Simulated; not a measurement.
Reaction (substitution at a C–S bond): `C[S][Sn][F]` + `[OH][Sn]([OH])([Cl])[Cl]` → `C[O][Sn]([OH])([Cl])[Cl]` + `[F][Sn][SH]`

Isolated molecules relaxed with PBE0-D4/def2-TZVP; ΔE leaves out vibrations. CCSD(T)/CBS is the MP2 limit (def2-TZVPP, def2-QZVPP) plus CCSD(T) − MP2 in def2-TZVPP, frozen cores. Functionals use def2-TZVPP. B3LYP here is the variant with VWN-RPA as its local correlation; programs differ in this. def2 core potentials past Kr. For Sn outer-core shells are correlated without core-valence functions, which leaves a few kJ/mol of doubt a bond. Each species was taken in one conformer, which may not be the lowest.

`C[S][Sn][F]`:

Cartesian coordinates in Å:
```
C 0.762 -0.533 0.076
S 0.441 0.666 -1.250
Sn -1.713 1.615 -0.726
F -2.002 0.571 0.902
H -0.059 -0.554 0.790
H 0.887 -1.517 -0.373
H 1.685 -0.248 0.581
```

`[OH][Sn]([OH])([Cl])[Cl]`:

Z-matrix (Å, degrees):
```
Sn
O 1 1.931
Cl 1 2.289 2 108.1
O 1 1.938 2 106.3 3 121.3
Cl 1 2.301 2 112.2 3 -119.3
H 2 0.963 1 111.6 3 -140.3
H 4 0.962 1 113.6 2 152.7
```

`C[O][Sn]([OH])([Cl])[Cl]`:

```xyz
10

C    -0.201   -1.706   -0.362
O    -0.759   -0.426   -0.125
Sn    0.360    1.111    0.237
O    -0.848    2.592    0.511
Cl    1.655    0.756    2.103
Cl    1.774    1.536   -1.523
H    -1.031   -2.394   -0.534
H     0.374   -2.067    0.498
H     0.443   -1.715   -1.248
H    -1.766    2.312    0.443
```

`[F][Sn][SH]`:

Z-matrix (Å, degrees):
```
Sn
F 1 1.948
S 1 2.426 2 94.0
H 3 1.346 1 90.4 2 0.0
```

Question: Is it downhill or uphill in electronic energy at CCSD(T)/CBS, and by how much? (Estimate.)

Answer: Computed: Uphill: ΔE = +43.4 kJ/mol.

Question: What do these levels give: PBE-D4, PBE0-D4, ωB97X-V, B2PLYP, PBE, r2SCAN, B3LYP, SCS-MP2/def2-TZVPP, CCSD/def2-TZVPP, CCSD(T)/def2-TZVPP, HF/def2-QZVPP, HF/CBS(def2)? (Estimate.)

Answer: The calculation gave: PBE-D4 45.1, PBE0-D4 44.2, ωB97X-V 37.8, B2PLYP 41.1, PBE 44.6, r2SCAN 43.4, B3LYP 38.7, SCS-MP2/def2-TZVPP 40.5, CCSD/def2-TZVPP 37.5, CCSD(T)/def2-TZVPP 39.7, HF/def2-QZVPP 28.9, HF/CBS(def2) 28.9 kJ/mol.

Largest T1 diagnostic among the species: 0.016.

In def2-TZVPP, CCSD(T) changes the Hartree–Fock value by +10.3 kJ/mol (the triples alone add +2.2 kJ/mol) and MP2 changes it by +16.4 kJ/mol.

Wall times of runs on species here (4 to 10 atoms): PBE-D4/def2-TZVPP single point (4 runs), 0.55 to 8 s each on 2 to 4 threads, plus one NVIDIA H100 GPU for one of the runs; wB97X-V/def2-TZVPP single point (4 runs), 1.3 to 11 s each on 2 to 4 threads, plus one NVIDIA H100 GPU for one of the runs; CCSD(T)/def2-QZVPP single point, 39 s on 4 threads; PBE0-D4/def2-TZVP vibrational analysis (3 runs), 10 s to 2.3 min each on 2 to 4 threads. They ran on various AMD EPYC and Intel Xeon processors (where recorded). Some hosts and some GPUs were shared, so the times are rough. The program was a development build.
